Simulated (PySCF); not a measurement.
Al(OH)3(PH3) (AlH6O3P), SMILES P.[OH][Al]([OH])[OH] (of its parts, which are bonded in the computed structure), neutral, multiplicity 1. Atoms are numbered in the order given.

```xyz
11

Al     0.0000     0.0000     0.7012
O      1.6435    -0.4515     0.9236
H      1.8727    -1.3088     1.2855
O     -1.2128    -1.1976     0.9236
H     -2.0698    -0.9674     1.2855
O     -0.4308     1.6491     0.9236
H      0.1971     2.2762     1.2855
P      0.0000     0.0000    -1.8375
H      0.2296    -1.2180    -2.5254
H      0.9400     0.8078    -2.5254
H     -1.1696     0.4102    -2.5254
```

The structure is a stationary point at PBE0-D3(BJ)/def2-SVP. The structure was generated by enumeration; whether it is a known compound was not checked. The values are those of a single conformer.

The numbers are results of B3LYP/def2-TZVP in PySCF, not measurements.

ESP charges are fitted to the potential on shells at 1.4 to 2.0 van der Waals radii. Atomic charges (e):

```tsv
atom	meta-Löwdin	ESP fit	Löwdin	Mulliken	IAO
Al1	1.15	1.13	-0.62	0.64	1.24
O2	-0.81	-0.90	-0.15	-0.59	-0.86
H3	0.34	0.43	0.17	0.30	0.36
O4	-0.81	-0.90	-0.15	-0.59	-0.86
H5	0.34	0.43	0.17	0.30	0.36
O6	-0.81	-0.90	-0.15	-0.59	-0.86
H7	0.34	0.43	0.17	0.30	0.36
P8	0.18	0.21	0.48	-0.03	0.26
H9	0.03	0.02	0.02	0.08	0.00
H10	0.03	0.02	0.02	0.08	0.00
H11	0.03	0.02	0.02	0.08	0.00
```
